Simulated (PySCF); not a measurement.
Isomers of C2H10BN, mass 59.091 u with the commonest isotopes. Method: PBE0-D3(BJ)/def2-SVP geometry optimisation, gas phase (PySCF). One conformer each, none proved a minimum here; rigid rotors.

**Question.** Order these by rotational constant A, largest first.
A. `[CH3:1][CH2:2][BH2-:3][NH3+:4]` with C1–C2–B3–N4 -62°
B. `C[BH-](C)[NH3+]`
C. `[CH3:1][BH2-:2][NH2+:3][CH3:4]` with C1–B2–N3–C4 180°
D. `[BH3-][NH+](C)C`
E. `[BH3-:1][NH2+:2][CH2:3][CH3:4]` with B1–N2–C3–C4 179°

**Answer.** E (23019 MHz), C (21504 MHz), A (11999 MHz), D (8191 MHz), B (7010 MHz).

**Question.** Order these by out-of-plane moment Σ m c² = (Ia + Ib − Ic)/2, smallest first.
A. `[CH3:1][CH2:2][BH2-:3][NH3+:4]` with C1–C2–B3–N4 -62°
B. `[CH3:1][BH2-:2][NH2+:3][CH3:4]` with C1–B2–N3–C4 180°
C. `C[BH-](C)[NH3+]`
D. `[BH3-][NH+](C)C`

**Answer.** B (6.62 u·Å²), D (9.08 u·Å²), C (10.06 u·Å²), A (10.45 u·Å²).

**Question.** Order these by rotational constant C, largest first.
A. `[BH3-:1][NH2+:2][CH2:3][CH3:4]` with B1–N2–C3–C4 179°
B. `[BH3-][NH+](C)C`
C. `[CH3:1][BH2-:2][NH2+:3][CH3:4]` with C1–B2–N3–C4 180°
D. `C[BH-](C)[NH3+]`
E. `[CH3:1][CH2:2][BH2-:3][NH3+:4]` with C1–C2–B3–N4 -62°

**Answer.** B (4629 MHz), D (3990 MHz), E (3759 MHz), A (3426 MHz), C (3277 MHz).

```csv
SMILES,point group,Ia (u·Å²),Ib (u·Å²),Ic (u·Å²),κ,μa (D),μb (D),μc (D)
C[BH-](C)[NH3+],Cs,72.10,74.69,126.66,0.84,0.02,4.77,1.63
CC[BH2-][NH3+],C1,42.12,113.25,134.46,-0.83,2.86,4.00,1.45
[BH3-][NH+](C)C,Cs,61.70,65.62,109.17,0.73,5.22,0.04,1.34
C[BH2-][NH2+]C,Cs,23.50,143.93,154.20,-0.97,3.98,3.38,0.00
[BH3-][NH2+]CC,Cs,21.95,138.79,147.53,-0.98,5.53,1.92,0.02
```

Time and hardware: 5 timed runs behind this (PBE0-D3(BJ)/def2-SVP geometry optimisation; inputs of 14 atoms) took 13 to 35 s of wall time each (median 21 s), on one thread of various Arm Neoverse and Intel Xeon processors (where recorded). Some hosts were shared with other jobs, which can slow a run.
